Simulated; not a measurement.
Pb4+, configuration [Kr] 4d10 4f14 5s2 5p5 5d10 6p1 (not the ground configuration). Calculated with a radial shooting solver on a logarithmic mesh with Libxc functionals: Dirac Kohn-Sham, exchange-only PBE, spin-unpolarised, spherical densities, finite nucleus; open shells fill j = l - 1/2 first; Fermi nuclear charge, rms radius 5.5012 fm.

Normalised radial functions P(r) = r R(r) (large component), r in bohr:

r           4f7/2
0.0008215  0.0000
0.001113   0.0000
0.001497   0.0000
0.002029   0.0000
0.002728   0.0000
0.003697   0.0000
0.00497    0.0000
0.006736   0.0000
0.009056   0.0001
0.01227    0.0003
0.0165     0.0010
0.02236    0.0029
0.03007    0.0082
0.04042    0.0219
0.05479    0.0568
0.07366    0.1330
0.09983    0.2901
0.1342     0.5528
0.1819     0.9289
0.2446     1.3051
0.3314     1.5208
0.4456     1.4248
0.6039     1.0492
0.8119     0.6005
1.1        0.2471
1.479      0.0716
1.989      0.0131
2.696      0.0012
3.624      0.0001
4.912      0.0000
6.604      0.0000

4f7/2: eigenvalue -178.71 eV, 0 radial nodes, <r> = 0.456 bohr, 90 % of the charge inside 0.724 bohr.

Timing: the calculation behind this took 0.26 s on one thread (processor not recorded).
